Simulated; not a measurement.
Reactions of C$_{3}$H$_{7}$AlSi (`[AlH2][C]1=C[SiH2]C1`).

Isolated molecules relaxed with PBE0-D4/def2-TZVP; ΔE leaves out vibrations. CCSD(T)/CBS is the MP2 limit (def2-TZVPP, def2-QZVPP) plus CCSD(T) − MP2 in def2-TZVPP, frozen cores. This one scheme is used for every species. Functionals use def2-TZVPP. For Br, Ge outer-core shells are correlated without core-valence functions, which leaves a few kJ/mol of doubt a bond. Scalar relativity is left out up to krypton. Each species was taken in one conformer, which may not be the lowest.

| reaction | ωB97X-V (kJ/mol) | ωB97M-V (kJ/mol) | HF/CBS(def2) (kJ/mol) | B2PLYP (kJ/mol) | CCSD(T)/CBS(def2) (kJ/mol) |
| --- | --- | --- | --- | --- | --- |
| `[AlH2][C]1=C[SiH2]C1` + `[NH2][AlH][OH]` → `[OH][AlH][AlH2]` + `NC1=C[SiH2]C1` | 104 | 119 | 113 | 116 | 119 |
| `[AlH2][C]1=C[SiH2]C1` → `C=C=[C]([AlH2])[SiH3]` | 27 | 22 | 3 | 10 | 24 |
| `[AlH2][C]1=C[SiH2]C1` + `N[SiH2][GeH3]` → `[AlH2][NH][SiH2][GeH3]` + `C1=C[SiH2]C1` | -104 | -104 | -109 | -106 | -105 |
| `[AlH2][C]1=C[SiH2]C1` → `CC1=C[SiH]1[AlH2]` | 64 | 69 | 75 | 61 | 65 |
| `[AlH2][C]1=C[SiH2]C1` + `N[Si]1(Cl)CO1` → `[AlH2][NH][Si]1(Cl)CO1` + `C1=C[SiH2]C1` | -101 | -101 | -105 | -102 | -101 |
| `[AlH2][C]1=C[SiH2]C1` + CH₃OH → `C[O][AlH2]` + `C1=C[SiH2]C1` | -135 | -134 | -146 | -139 | -132 |
| `[AlH2][C]1=C[SiH2]C1` + `C[Si](O)(F)Cl` → `C[Si](F)(Cl)[O][AlH2]` + `C1=C[SiH2]C1` | -160 | -159 | -180 | -163 | -161 |
| `[AlH2][C]1=C[SiH2]C1` + NH₃ → `NC1=C[SiH2]C1` + `[AlH3]` | 14 | 19 | 13 | 20 | 29 |
| `[AlH2][C]1=C[SiH2]C1` + `O[SiH](O)Br` → `O[SiH](Br)[O][AlH2]` + `C1=C[SiH2]C1` | -161 | -160 | -182 | -165 | -161 |
| `[AlH2][C]1=C[SiH2]C1` + `[SiH3]S` → `[AlH2][S][SiH3]` + `C1=C[SiH2]C1` | -121 | -121 | -125 | -120 | -122 |

Largest T1 diagnostic: 0.014, for `CC1=C[SiH]1[AlH2]`.

Wall-clock times of runs on species here (4 to 12 atoms): PBE0-D4/def2-TZVPP single point (21 runs), 0.35 to 6 s each on 2 to 4 threads; CCSD(T)/def2-QZVPP single point (4 runs), 4.5 to 87 s each on 2 threads, plus one NVIDIA H100 GPU for one of the runs; MP2/def2-QZVPP single point (17 runs), 4.7 to 36 s each on 2 to 4 threads; CCSD(T)/def2-TZVPP single point (21 runs), 0.85 s to 7 min each on 2 to 4 threads. They ran on various AMD EPYC, Arm Neoverse and Intel Xeon processors (where recorded). Some hosts and some GPUs were shared with other jobs. The program was a development build.
